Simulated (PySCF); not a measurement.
Compound: C6H4FI.
Atom-mapped SMILES: `[F:1][c:2]1[cH:3][cH:4][cH:5][c:6]([I:7])[cH:8]1` (hydrogens: H9 on C3; H10 on C4; H11 on C5; H12 on C8)

Method: PySCF 2.14.0, PBE0-D3(BJ)/def2-SVP geometry optimisation, gas phase, def2 core potentials past Kr; density fitting, grid level 1; the optimiser is geomeTRIC in internal coordinates, started from a GFN2-xTB structure with every atom displaced at random (about 0.01 Å).

The end geometry, which sets the zero of energy:
```
atom  x, y, z in Å
F1     -1.5768   -2.0127    0.9425
C2     -0.8367   -1.0073    0.4835
C3     -1.4163    0.2453    0.3227
C4     -0.6260    1.2863   -0.1588
C5      0.7170    1.0832   -0.4747
C6      1.2660   -0.1876   -0.3008
I7      3.2880   -0.5171   -0.7680
C8      0.4991   -1.2477    0.1797
H9     -2.4683    0.3866    0.5749
H10    -1.0638    2.2783   -0.2919
H11     1.3275    1.9048   -0.8513
H12     0.9106   -2.2474    0.3226
```

**Question.** These geometries come from the run, each turned onto the end geometry. Order them by energy, lowest first.
A.
```
atom  x, y, z in Å
F1     -1.5648   -2.0246    0.9503
C2     -0.8414   -1.0091    0.4856
C3     -1.4157    0.2460    0.3212
C4     -0.6272    1.2878   -0.1620
C5      0.7175    1.0862   -0.4735
C6      1.2665   -0.1849   -0.3016
I7      3.2884   -0.5288   -0.7674
C8      0.4944   -1.2424    0.1771
H9     -2.4683    0.3878    0.5717
H10    -1.0651    2.2798   -0.2944
H11     1.3291    1.9087   -0.8456
H12     0.9069   -2.2417    0.3188
```
B.
```
atom  x, y, z in Å
F1     -1.5918   -2.0068    0.8990
C2     -0.8216   -1.0055    0.4853
C3     -1.3943    0.2513    0.3208
C4     -0.6351    1.3226   -0.1461
C5      0.6917    1.0624   -0.4751
C6      1.2604   -0.1993   -0.2950
I7      3.2811   -0.5031   -0.7803
C8      0.5149   -1.2654    0.2037
H9     -2.4446    0.3803    0.5635
H10    -1.0730    2.3174   -0.2798
H11     1.3077    1.8754   -0.8666
H12     0.9248   -2.2645    0.3510
```
C.
```
atom  x, y, z in Å
F1     -1.5458   -1.9940    1.0361
C2     -0.8374   -1.0050    0.4994
C3     -1.4271    0.2412    0.3099
C4     -0.6301    1.2705   -0.1836
C5      0.7307    1.0945   -0.4481
C6      1.2693   -0.1823   -0.2987
I7      3.2781   -0.5353   -0.8069
C8      0.4897   -1.2449    0.1598
H9     -2.4905    0.3739    0.5235
H10    -1.0650    2.2629   -0.3229
H11     1.3508    1.9328   -0.7676
H12     0.8975   -2.2493    0.2793
```
D.
```
atom  x, y, z in Å
F1     -1.5204   -1.9465    1.1338
C2     -0.8316   -1.0070    0.4932
C3     -1.4177    0.2389    0.2920
C4     -0.6464    1.2699   -0.2255
C5      0.7320    1.0955   -0.4171
C6      1.2655   -0.1871   -0.2960
I7      3.2733   -0.5261   -0.8132
C8      0.4825   -1.2643    0.1212
H9     -2.4906    0.3654    0.5102
H10    -1.0764    2.2609   -0.3615
H11     1.3619    1.9381   -0.6844
H12     0.8882   -2.2729    0.2276
```

**Answer.** A (0.003 eV), C (0.024 eV), B (0.046 eV), D (0.102 eV).

In the order of the answer:

```json
{"step": "5", "E above end (eV)": "0.003", "largest force (eV/Å)": "0.18", "rms force component (eV/Å)": "0.055", "rms distance from end (Å)": "0.008", "rms bond change (Å)": "0.001", "bond most changed (Å)": "C6–I7 +0.002"}
{"step": "2", "E above end (eV)": "0.024", "largest force (eV/Å)": "0.37", "rms force component (eV/Å)": "0.102", "rms distance from end (Å)": "0.050", "rms bond change (Å)": "0.001", "bond most changed (Å)": "C4–C5 +0.003"}
{"step": "3", "E above end (eV)": "0.046", "largest force (eV/Å)": "0.91", "rms force component (eV/Å)": "0.232", "rms distance from end (Å)": "0.032", "rms bond change (Å)": "0.002", "bond most changed (Å)": "C3–H9 -0.005"}
{"step": "1", "E above end (eV)": "0.102", "largest force (eV/Å)": "0.86", "rms force component (eV/Å)": "0.249", "rms distance from end (Å)": "0.096", "rms bond change (Å)": "0.005", "bond most changed (Å)": "C3–H9 +0.011"}
```

What follows is the cost of the whole optimisation. On one thread of an Arm Neoverse V1, no GPU, shared host, this took 1.7 min of wall time and 0.57 GiB of memory at its peak.
